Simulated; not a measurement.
## Redistribution: C2H4F2 + C2H3FI2 → CHF3 + C3H6I2

Species: C2H4F2 (1,1-difluoroethane) `CC(F)F`, singlet; C2H3FI2 `FC(I)CI`, singlet; CHF3 `FC(F)F`, singlet; C3H6I2 `CC(I)CI`, singlet. The partners trade CH3 for F; both sit on C, so the bond types are kept.

Shapes, held fixed at every level: PBE0-D4/def2-TZVP. Flexible molecules stand in one conformer, not always the lowest. Programs: an electronic-structure code. The zero-point and thermal change to 298 K, harmonic and unscaled (PBE0-D4/def2-TZVP), is +1.6 kJ/mol.

```json
{"level": "SPW92/def2-TZVPP", "kind": "LDA", "ΔH(298 K) (kJ/mol)": "-43.9", "less CCSD(T)/def2-TZVPP": "+7.6"}
{"level": "PBE-D4/def2-TZVPP", "kind": "GGA", "ΔH(298 K) (kJ/mol)": "-39.3", "less CCSD(T)/def2-TZVPP": "+12.2"}
{"level": "BHLYP-D4/def2-TZVPP", "kind": "global hybrid", "ΔH(298 K) (kJ/mol)": "-43.8", "less CCSD(T)/def2-TZVPP": "+7.7"}
{"level": "B2PLYP/def2-TZVPP", "kind": "double hybrid", "ΔH(298 K) (kJ/mol)": "-41.3", "less CCSD(T)/def2-TZVPP": "+10.2"}
{"level": "CCSD(T)/def2-SVP", "kind": "coupled cluster or CI", "ΔH(298 K) (kJ/mol)": "-61.2", "less CCSD(T)/def2-TZVPP": "-9.7"}
{"level": "CCSD/def2-TZVPP", "kind": "coupled cluster or CI", "ΔH(298 K) (kJ/mol)": "-49.9", "less CCSD(T)/def2-TZVPP": "+1.6"}
{"level": "CCSD(T)/def2-TZVPP", "kind": "coupled cluster or CI", "ΔH(298 K) (kJ/mol)": "-51.5", "less CCSD(T)/def2-TZVPP": "0.0"}
```

The highest level, CCSD(T)/def2-TZVPP, gives ΔH(298 K) = -51.5 kJ/mol; the levels span -61.2 to -39.3. The column of differences is taken from that level and isn't an error. No measured value is set beside it here. For atoms past krypton def2 sets carry core potentials with scalar relativity. Outer-core shells of I are correlated in most correlated rows, in sets that cover them unevenly.

Time and hardware: 28 timed runs behind this (inputs of 5 to 11 atoms) took 0.35 s to 6.3 min of wall time each (median 4.2 s), on 2 to 4 threads of AMD EPYC 7R13 or Arm Neoverse V2 (where recorded), plus one NVIDIA H100 GPU for 7 of the runs. Some hosts and some GPUs were shared, and the program was a development build.
